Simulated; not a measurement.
Geometry (Å), basis cc-pV(T+d)Z:
```xyz
2

P      0.00000     0.00000    -0.08928
H      0.00000     0.00000     1.33925
```

Output of a run of the program:

```
WARN dft: RAYON_NUM_THREADS=1 ignored (pool sized by the plan → 1); use --threads N
Functional definition: HF
integrals: 0.00 GiB planned
146 factors; integrals over basis functions are off by at most 1.3e0 eV
152 factors; integrals over basis functions are off by at most 7.7e-1 eV
mean field: 0.06 GiB planned
mean field evaluation 1: about -9286.7914 eV, gradient 5.7e0 eV
mean field evaluation 2: about -9287.1296 eV, gradient 2.3e0 eV
mean field evaluation 4: about -9287.2074 eV, gradient 2.7e-1 eV
mean field -9287.20956734 eV, -341.2986565029 hartree, gradient 1.5e-6 eV, S^2 2.028046; 0 other end points of the search recorded, 0 dependent functions left out
5 core orbitals not correlated
reference -9287.20956734 eV, -341.2986565029 hartree; 4, 2 occupied and 44, 46 virtual orbitals, 152 factors
second order -2.89024634 eV of doubles, -0.00000000 eV of singles
Total energy: -9290.09981368 eV, -341.4048710969 hartree
```

Q: Write an input that produces this run.

A: Several could match; the one computed here: 
```yaml
crystal:
  periodic: [false, false, false]
  atoms:
    - {symbol: P, position_ang: [-0.00000000, -0.00000000, -0.08928302]}
    - {symbol: H, position_ang: [0.00000000, 0.00000000, 1.33924536]}
basis:
  gaussian:
    orbitals: cc-pV_T+d_Z.json
    fitting: {mean_field: def2-universal-jkfit, correlation: cc-pVTZ-RIFIT.json}
magnetization: {spin_polarized: true, initial_magnetization: 2}
correlation: {method: mp2, electrons: outside_noble_gas}
``` A basis named .json is the Basis Set Exchange file of that set.

Keys are those of the program.
